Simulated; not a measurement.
Reactions of `CSC(C)F`.

Computed with an electronic-structure code on PBE0-D4/def2-TZVP structures; ΔE is electronic, products minus reactants. CCSD(T)/CBS is the MP2 limit (def2-TZVPP, def2-QZVPP) plus CCSD(T) − MP2 in def2-TZVPP, frozen cores. This one scheme is used for every species. Functionals use def2-TZVPP. def2 core potentials past Kr. For Sn outer-core shells are correlated without core-valence functions, which leaves a few kJ/mol of doubt a bond. One conformer a species, not always the lowest.

| reaction | PBE-D4 (kcal/mol) | CCSD(T)/CBS(def2) (kcal/mol) |
| --- | --- | --- |
| `CSC(C)F` + `NN` → `CNN` + `CC(F)S` | 4.5 | 4.7 |
| `CSC(C)F` + `[SiH3]NCS` → `CC(S)N[SiH3]` + `CSCF` | -0.9 | -0.7 |
| `CSC(C)F` + `NBCN` → `CNBCN` + `CC(F)S` | 6.5 | 6.6 |
| `CSC(C)F` + H₂S → `CC(F)S` + CH₃SH | 2.2 | 2.5 |
| `CSC(C)F` + `[NH2][SnH2][F]` → `C[NH][SnH2][F]` + `CSCF` | 13.1 | 14.0 |
| `CSC(C)F` + `OC(F)F` → `CC(F)OC(F)F` + CH₃SH | 4.4 | 3.2 |

Largest T1 diagnostic: 0.013, for `[NH2][SnH2][F]`.

Wall times of runs on species here: CCSD(T)/def2-TZVPP single point (15 runs), 0.3 s to 9 min each. They ran on 2 to 4 threads of various AMD EPYC, Arm Neoverse and Intel Xeon processors (where recorded), plus one NVIDIA H100 GPU for 2 of the runs. Some shared hosts and GPUs; development build.
